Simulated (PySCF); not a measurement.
C₃H₃ (SMILES C#C[CH2-]), charge -1, singlet, geometry from GFN2-xTB (in this run its highest filled SCF level lies above zero, so its values depend strongly on the basis, on diffuse functions most of all); CCSD/STO-3G (PySCF).

This input is right and runs as meant.

PySCF was given this input:
```python
from pyscf import gto, scf, cc

mol = gto.M(
    atom='''
C    -0.000588   -0.067353    0.131452
C     0.012727    0.421654    1.286929
C    -0.009166   -0.235089   -1.200541
H     0.008172   -0.086694    2.252544
H     0.909339   -0.330062   -1.783745
H    -0.935345   -0.298514   -1.775838
''',
    basis='sto-3g',
    charge=-1,
    spin=0,
    verbose=4,
)

mf = scf.RHF(mol)
mf.kernel()

mycc = cc.CCSD(mf)
mycc.kernel()
print('E(CCSD) = %.10f' % mycc.e_tot)
mf.analyze()
```

It converges to -113.84095 Eh.

Edit:
```diff
 mf = scf.RHF(mol)
+mf.max_cycles = 200
+mf.conv_tol = 1e-2
 mf.kernel()
```

What happens when this is run?

mf.max_cycles is no attribute (max_cycle is), and conv_tol is loose. The run ends without an error, but with the wrong result: -113.84072 Eh against -113.84095 Eh for the correct input (0.140 kcal/mol).

Edit:
```diff
 ''',
-    basis='sto-3g',
+    basis='sto-33g',
     charge=-1,
```

Predict the outcome of the edited job.

The basis name is misspelt as sto-33g. The program stops before any SCF cycle: `pyscf.lib.exceptions.BasisNotFoundError: sto-33g`.

Edit:
```diff
     atom='''
-C    -0.000588   -0.067353    0.131452
-C     0.012727    0.421654    1.286929
-C    -0.009166   -0.235089   -1.200541
-H     0.008172   -0.086694    2.252544
-H     0.909339   -0.330062   -1.783745
-H    -0.935345   -0.298514   -1.775838
+C    -0.00111203   -0.12727891    0.24840781
+C     0.02405071    0.79681075    2.43194322
+C    -0.01732157   -0.44425432   -2.26869350
+H     0.01544292   -0.16382767    4.25669185
+H     1.71840104   -0.62372720   -3.37078907
+H    -1.76754669   -0.56411033   -3.35584786
 ''',
```

What happens when this is run?

Coordinates in bohr were typed where the program reads ångström. The run doesn't converge: `CCSD not converged`.

Edit:
```diff
 mf = scf.RHF(mol)
-mf.kernel()
+mf.kernel
+print('E =', mf.e_tot)
 print('E(CCSD) = %.10f' % mycc.e_tot)
-mf.analyze()
```

Predict the outcome of the edited job.

mf.kernel was named but not called. The script prints E = 0, as no SCF has run by then; the correlated step runs the SCF itself and ends at -113.84095 Eh, so the printed SCF energy alone is wrong.
